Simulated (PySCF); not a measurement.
# Mt⁸⁸⁺ (meitnerium, charge +88): PW91 calculation

Configuration: [Ar] 3d3, high-spin 4F determinant. All numbers are calculated (PySCF 2.14, the spin-free X2C one-electron Hamiltonian (Gaussian nucleus), in an even-tempered Gaussian basis (16 s from 35 bohr⁻², ratio 2.5; 13 p from 45 bohr⁻², ratio 2.5; 7 d from 45 bohr⁻², ratio 2.5; 4 f from 160 bohr⁻², ratio 2.7; 3 g from 240 bohr⁻², ratio 2.7)).

* Total energy: -33627.70 hartree
* One-electron energy: -36412.00 hartree
* Hartree (Coulomb) energy: 3154.46 hartree
* Exchange-correlation energy: -370.16 hartree
* ⟨S²⟩: 3.7500
* ⟨L²⟩: 12.000
* Sum of ⟨r⟩: 1.561 bohr
* Sum of ⟨r²⟩: 0.1726 bohr²

```
shell  electrons  mean orbital energy (hartree)  rms radius, mean of both spins (bohr)
 1s α          1                    -6822.23053                                 0.0114
 1s β          1                    -6822.22144                                 0.0114
 2s α          1                    -1602.68215                                 0.0465
 2s β          1                    -1601.92707                                 0.0465
 2p α          3                    -1312.23261                                 0.0463
 2p β          3                    -1311.51999                                 0.0463
 3s α          1                     -613.72506                                  0.116
 3s β          1                     -612.55985                                  0.116
 3p α          3                     -532.52225                                  0.123
 3p β          3                     -531.44030                                  0.123
 3d α          3                     -480.82103                                  0.112
```

Spin-orbit coupling is strong in this species (close to jj coupling), so the high-spin LS determinant is a model state, not a physical level.

Densities and radii are taken from the X2C orbitals without a picture-change correction, which distorts them close to the nucleus.
